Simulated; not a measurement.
Trial structure: Cu2F2, start arrangement: two intended bridges, folded.

```xyz
4

Cu    -0.2880    -0.3776    -1.3200
Cu    -0.2880    -0.3776     1.3200
F      1.2689    -0.3776     0.0000
F     -0.6928     1.1327     0.0000
```
Charge 0, spin multiplicity 1.

Describe the outcome of relaxing it with B3LYP (VWN5)-D3(BJ)/def2-TZVP, restricted.

After 7 energy evaluations the energy has fallen by 87.5 kJ/mol and the atoms rearrange to a network that is planar, 4 bonds (2 Cu with 2 neighbours, 2 F with 2 neighbours). Against the start: the four Cu–F bonds are kept, the folded ring flattens and Cu1–Cu2 shortens (2.64 → 2.52 Å; not counted as a bond across the flat ring). The end point (D2h): minimum.

Final geometry:
```xyz
4

Cu    -0.0003    -0.0005    -1.2592
Cu    -0.0003    -0.0005     1.2592
F      1.2195    -0.9372     0.0000
F     -1.2187     0.9381     0.0000
```

Bonds are judged by distance (1.2 times the sum of covalent radii, 1.32 for bridging hydrogen, 1.5 where pieces are held stiffly; atoms across a flat four-ring of two O, N, S or halogen bridges, and doubly bridged s-block atoms, are not joined).
